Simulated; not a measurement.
# Pulling the pair apart

The pair of Cl⁻ (SMILES [Cl-], atom 1) and CHF3 (SMILES FC(F)F, atoms 2–6), both closed shells, in one local arrangement (a lower one may exist), relaxed at PBE0-D4/def2-TZVPD:

```
atom    x (Å)    y (Å)    z (Å)
 Cl1  -0.0273   0.1672  -2.8273
  F2   1.2309  -0.3100   0.9618
  C3   0.0047  -0.0286   0.4834
  F4  -0.8200  -0.9888   0.9414
  F5  -0.3823   1.1234   1.0623
  H6  -0.0060   0.0369  -0.6216
```

CHF3 is shifted rigidly along the line between the mean atom positions of the two fragments (negative: closer). Counterpoise interaction energies in kcal/mol. Basis: def2-TZVPPD; cores frozen in the correlated methods.

```csv
shift (Å),MP2,wB97M-V,PBE-D4
-0.22,-14.09,-14.63,-15.13
-0.11,-15.29,-15.78,-16.10
0.00,-15.74,-16.20,-16.38
0.11,-15.71,-16.13,-16.22
0.27,-15.16,-15.52,-15.54
0.55,-13.47,-13.72,-13.69
1.10,-10.09,-10.17,-10.14
2.21,-5.83,-5.80,-5.75
```

Problem. What does CCSD(T) give at these shifts? (To be estimated.)

Solution. By the calculation: -13.90, -15.16, -15.67, -15.67, -15.15, -13.48, -10.10, -5.81 kcal/mol. For zero shift, CCSD(T) at an estimated basis limit (MP2 extrapolated from triple and quadruple zeta, plus CCSD(T) − MP2 in triple zeta) gives -16.55 kcal/mol. These are counterpoise interaction energies, counted from the two frozen fragments.

No T1 diagnostic of these runs exceeds 0.012.

For scale, one of the runs: CCSD(T)/def2-TZVPPD, 225 basis functions, launched by `dft run in.yaml --threads 4 --pin off --events-out ev --progress --plain --max-ram 9574MiB`. Hardware: 4 CPU threads of an Arm Neoverse V1, shared host. Wall time 120 s; peak host memory 4 GiB.
